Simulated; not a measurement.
Reaction (redistribution): `N[Si](O)(O)C=O` + `C=C(F)[SiH3]` → `O=C[SiH](O)O` + `C=C(F)[SiH2]N`

Calculated with an electronic-structure code (gas phase, PBE0-D4/def2-TZVP geometries, no zero-point term in ΔE). CCSD(T)/CBS is the MP2 limit (def2-TZVPP, def2-QZVPP) plus CCSD(T) − MP2 in def2-TZVPP, frozen cores. DFT in def2-TZVPP. One conformer a species, not always the lowest.

```json
{"level": "ωB97X-V", "ΔE (kJ/mol)": "22.8", "difference from CCSD(T)/CBS": "0.5"}
{"level": "B2PLYP", "ΔE (kJ/mol)": "21.3", "difference from CCSD(T)/CBS": "-1.0"}
{"level": "PBE", "ΔE (kJ/mol)": "21.6", "difference from CCSD(T)/CBS": "-0.7"}
{"level": "r2SCAN", "ΔE (kJ/mol)": "24.3", "difference from CCSD(T)/CBS": "2.0"}
{"level": "HF/def2-TZVPP", "ΔE (kJ/mol)": "22.9", "difference from CCSD(T)/CBS": "0.6"}
{"level": "MP2/def2-TZVPP", "ΔE (kJ/mol)": "21.1", "difference from CCSD(T)/CBS": "-1.2"}
{"level": "CCSD(T)/def2-TZVPP", "ΔE (kJ/mol)": "23.0", "difference from CCSD(T)/CBS": "0.7"}
{"level": "MP2/def2-QZVPP", "ΔE (kJ/mol)": "20.6", "difference from CCSD(T)/CBS": "-1.7"}
{"level": "HF/CBS(def2)", "ΔE (kJ/mol)": "22.5", "difference from CCSD(T)/CBS": "0.2"}
{"level": "MP2/CBS(def2)", "ΔE (kJ/mol)": "20.4", "difference from CCSD(T)/CBS": "-1.9"}
{"level": "CCSD(T)/CBS", "ΔE (kJ/mol)": "22.3", "difference from CCSD(T)/CBS": "0"}
```

Largest T1 diagnostic among the species: 0.014.

CCSD(T)/CBS has its own doubt, a few kJ/mol and more with outer-core shells, so smaller differences from it don't rank the levels.

Wall-clock times of runs on species here (9 to 11 atoms): PBE0-D4/def2-TZVPP single point (4 runs), 2.3 to 3.7 s each; MP2/def2-QZVPP single point (4 runs), 15 to 31 s each; PBE0-D4/def2-TZVP relaxation (4 runs), 22 to 49 s each; CCSD(T)/def2-TZVPP single point (4 runs), 56 s to 4.4 min each. They ran on 2 to 4 threads of various AMD EPYC and Arm Neoverse processors. The hosts were shared, so the times are rough. The program was a development build.
